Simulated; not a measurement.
Reactions of `B[Se]CC`.

Calculated with an electronic-structure code (gas phase, PBE0-D4/def2-TZVP geometries, no zero-point term in ΔE). CBS: MP2 limit from def2 TZ/QZ plus the TZ coupled-cluster correction, frozen cores. This one scheme is used for every species. DFT in def2-TZVPP. Triplets are unrestricted, without spin–orbit coupling. def2 core potentials past Kr. For Se, Sn outer-core shells are correlated without core-valence functions, which leaves a few kJ/mol of doubt a bond. Scalar relativity is left out up to krypton. One conformer a species, not always the lowest. Close contacts that the SMILES don't draw, and that count in the energies: F···B 1.87 Å in `B[SiH2]C(B)F`.

```tsv
reaction	CCSD(T)/CBS(def2) (eV)
`B[Se]CC` + `OCO` → `BOCO` + `CC[SeH]`	?
`B[Se]CC` + `C[SiH2]B(O)O` → `CC[Se]B(O)O` + `B[SiH2]C`	0.41
`B[Se]CC` + `CC=S` → `B[Se]C` + `CCC=S`	0.04
`B[Se]CC` + `C=N` → `CC[Se]C=N` + BH₃	1.25
`B[Se]CC` + `C=[CH][SnH2][CH3]` → `C=C[Se]CC` + `[BH2][SnH2][CH3]`	?
`B[Se]CC` + `CC(O)Cl` → `B[Se]C(C)O` + `CCCl`	0.11
`B[Se]CC` + `OBO` → `CC[Se]B(O)O` + BH₃	0.56
`B[Se]CC` + `BC(F)[SiH3]` → `B[SiH2]C(B)F` + `CC[SeH]`	1.26
`B[Se]CC` → `B[SeH]` + `C=C`	1.16
`B[Se]CC` → `B[Se]C` + `[CH2]` (triplet)	?
```

Fill in the missing values. (Estimate.)

The program gave: `B[Se]CC` + `OCO` → `BOCO` + `CC[SeH]`: -0.38 eV; `B[Se]CC` + `C=[CH][SnH2][CH3]` → `C=C[Se]CC` + `[BH2][SnH2][CH3]`: +1.35 eV; `B[Se]CC` → `B[Se]C` + `[CH2]` (triplet): +4.55 eV.

Largest T1 diagnostic: 0.016, for `CC=S`.

Wall-clock times of runs on species here (3 to 13 atoms): PBE0-D4/def2-TZVPP single point (25 runs), 0.45 to 5.5 s each on 2 to 4 threads, plus one NVIDIA H100 GPU for 2 of the runs; PBE0-D4/def2-TZVP vibrational analysis (16 runs), 1.9 s to 3.3 min each on 2 to 4 threads. They ran on various AMD EPYC, Arm Neoverse and Intel Xeon processors (where recorded). Some hosts and some GPUs were shared with other jobs. The program was a development build.
